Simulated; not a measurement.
Isoelectronic series with 83 electrons, each ion in its NIST ground configuration. Method: scalar-relativistic Kohn-Sham, PBEsol, spin-polarised, spherical densities, point nucleus; open shells are filled with parallel spins first (spin-orbit coupling, left out, can overturn this in heavy ions); computed with a radial shooting solver on a logarithmic mesh with Libxc functionals. Total energies (hartree) and orbital eigenvalues (eV):

ion    configuration  E (hartree)    6s down      6s up    5d down      5d up
Bi          [Hg] 6p3  -21525.1206   -13.4546   -15.0162   -26.6478   -26.9539
Rn3+        [Hg] 6p3  -23548.3381   -49.6732   -51.9660   -76.9828   -77.4899
Ac6+        [Hg] 6p3  -25689.8121   -98.1685  -100.9769  -142.5948  -143.2489
U9+         [Hg] 6p3  -27953.9402  -157.0846  -160.3285  -220.9704  -221.7506
Am12+   [Hg] 5f1 6p2  -30346.0591  -223.3952  -226.7714  -306.2136  -307.6717
Cf15+       [Hg] 5f3  -32873.9600  -295.6807  -298.3929  -395.4722  -398.2289
Md18+       [Hg] 5f3  -35543.9339  -382.8408  -385.6128  -505.7187  -508.7673

Run times: 7 timed runs behind this took 0.34 to 0.43 s of wall time each (median 0.37 s), on one thread (processor not recorded).
